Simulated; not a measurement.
Values are calculated unless marked as measured or tabulated.
Isoelectronic series with 14 electrons, all held in the configuration [Ne] 3s2 3p2, which need not be the ground one along the series. Level of theory: non-relativistic Kohn-Sham, BLYP, spin-polarised, spherical densities, point nucleus; open shells are filled with parallel spins first (spin-orbit coupling, left out, can overturn this in heavy ions) (a radial shooting solver on a logarithmic mesh with Libxc functionals). Total energies (hartree) and screening constants sigma, defined by e = -(Z - sigma)^2 / (2 n^2) hartree:

| ion | E (hartree) | 3p up | 3s down |
|---|---|---|---|
| Nb27+ | -3243.86218 | 10.699 | 10.120 |
| Tc29+ | -3591.66738 | 10.684 | 10.104 |
| Rh31+ | -3957.25220 | 10.670 | 10.089 |
| Ag33+ | -4340.61638 | 10.658 | 10.076 |
| In35+ | -4741.75969 | 10.647 | 10.065 |
| Sb37+ | -5160.68197 | 10.637 | 10.054 |
| I39+ | -5597.38305 | 10.627 | 10.044 |
| Cs41+ | -6051.8628 | 10.619 | 10.035 |
| La43+ | -6524.1212 | 10.611 | 10.027 |
| Pr45+ | -7014.1580 | 10.604 | 10.020 |
| Pm47+ | -7521.9733 | 10.597 | 10.013 |
| Eu49+ | -8047.5669 | 10.591 | 10.006 |
| Tb51+ | -8590.9388 | 10.586 | 10.000 |
| Ho53+ | -9152.0889 | 10.580 | 9.995 |
| Tm55+ | -9731.0172 | 10.575 | 9.989 |
| Lu57+ | -10327.7237 | 10.571 | 9.985 |
| Ta59+ | -10942.2083 | 10.566 | 9.980 |
| Re61+ | -11574.4711 | 10.562 | 9.976 |
| Ir63+ | -12224.5118 | 10.558 | 9.971 |
| Au65+ | -12892.3307 | 10.555 | 9.968 |
| Tl67+ | -13577.9275 | 10.551 | 9.964 |
| Bi69+ | -14281.3024 | 10.548 | 9.960 |
| At71+ | -15002.4552 | 10.545 | 9.957 |
| Fr73+ | -15741.3860 | 10.542 | 9.954 |

Run times: 24 timed runs behind this needed 0.11 to 0.17 s of wall time each (median 0.11 s), on one thread (processor not recorded).
